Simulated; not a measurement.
CH₅NSZn, SMILES `C[S][Zn][NH2]`, relaxed with RKS PBE0-D4/def2-TZVP from a GFN2-xTB geometry. The force threshold is 0.005 eV/Å; the program also tests the step.

Charge 0, multiplicity 1.

Start:

```xyz
9

C    -0.572    1.494   -0.684
S     1.213    1.251   -0.993
Zn    1.338   -0.795   -0.053
N     0.215   -1.849    1.007
H    -0.705    2.547   -0.456
H    -0.905    0.887    0.154
H    -1.124    1.238   -1.584
H     0.532   -1.997    1.958
H     0.009   -2.775    0.651
```

| step | energy (eV) | largest force (eV/Å) | largest move (Å) |
| --- | --- | --- | --- |
| 1 | -61852.3082 | 1.356 | 0.000 |
| 2 | -61852.4846 | 0.623 | 0.198 |
| 3 | -61852.5936 | 0.769 | 0.194 |
| 4 | -61852.6560 | 0.517 | 0.196 |
| 5 | -61852.6953 | 0.320 | 0.192 |
| 6 | -61852.7032 | 0.708 | 0.200 |
| 7 | -61852.7220 | 0.043 | 0.110 |
| 8 (rejected) | -61852.7119 | 0.599 | 0.103 |
| 9 | -61852.7236 | 0.014 | 0.051 |
| 10 | -61852.7241 | 0.136 | 0.098 |
| 11 | -61852.7253 | 0.054 | 0.014 |
| 12 | -61852.7258 | 0.005 | 0.024 |
| 13 | -61852.7259 | 0.022 | 0.035 |
| 14 | -61852.7260 | 0.010 | 0.016 |
| 15 | -61852.7260 | 0.002 | 0.004 |

End:

```xyz
9

C    -0.619    1.801   -0.793
S     1.079    1.156   -0.629
Zn    0.763   -0.763    0.295
N     0.387   -2.359    1.073
H    -0.532    2.783   -1.259
H    -1.102    1.921    0.176
H    -1.231    1.169   -1.434
H     0.688   -2.507    2.025
H     0.568   -3.201    0.545
```

Run time 47 s (4 threads of an Arm Neoverse V1 on a shared host); peak host memory 0.49 GiB.
